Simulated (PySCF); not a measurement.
NQR parameters of Au(SPMe3)H (SMILES [H][Au]<-[S-][P+](C)(C)C)

Geometry:
| atom | x (Å) | y (Å) | z (Å) |
| --- | --- | --- | --- |
| Au1 | 0.373 | -1.994 | -2.407 |
| S2 | 0.181 | -2.206 | 0.034 |
| P3 | -0.011 | -0.242 | 0.346 |
| C4 | -1.472 | 0.481 | -0.445 |
| C5 | -0.178 | 0.080 | 2.122 |
| C6 | 1.410 | 0.732 | -0.216 |
| H7 | -1.561 | 1.551 | -0.205 |
| H8 | -2.362 | -0.062 | -0.099 |
| H9 | -1.376 | 0.339 | -1.532 |
| H10 | -0.283 | 1.157 | 2.319 |
| H11 | -1.061 | -0.456 | 2.498 |
| H12 | 0.712 | -0.309 | 2.636 |
| H13 | 1.507 | 0.600 | -1.304 |
| H14 | 2.315 | 0.339 | 0.267 |
| H15 | 1.278 | 1.796 | 0.032 |
| H16 | 0.493 | -1.840 | -3.980 |

Calculated values (PySCF 2.14.0): field gradients with picture change, PBE0/pcSseg-1 (x2c-TZVPall-2c with s functions decontracted on Au), spin–orbit X2C-1e with SNSO screening, isolated molecule, finite nuclei, structure from PBE0-D3(BJ)/def2-SVP.

Quadrupole moments (barn): 197Au 0.547, 33S -0.0678. Density functionals give field gradients at transition metals only roughly, most of all for d10 centres.

(1) Give Vzz, the asymmetry η and eQq/h.

(2) Where would the pure NQR of 197Au at Au1 lie?

(3) What do the heavy atoms' gradients become without picture change?

Answers

(1) 
```tsv
nucleus	atoms	Vzz (au)	η	eQq/h (MHz)
197Au	Au1	-6.114	0.20	-785.8
33S	S2	2.264	0.50	-36.1
```

(2) I = 3/2: ν = ½|eQq/h|(1 + η²/3)^½ = 396 MHz, an estimate for the free molecule; solids mostly lie some per cent lower.

(3) 
| atoms | with picture change | without |
| --- | --- | --- |
| Au1 | -6.114 | -8.538 |

Vzz in au. Without picture change the untransformed operator acts on decoupled orbitals, whose amplitude near the nucleus is too large.

The PySCF run behind this (16 atoms in its input) took 8.6 min (wall time) on one thread of AMD EPYC 7R43, with a peak memory of 2 GiB. The host was shared with other jobs.
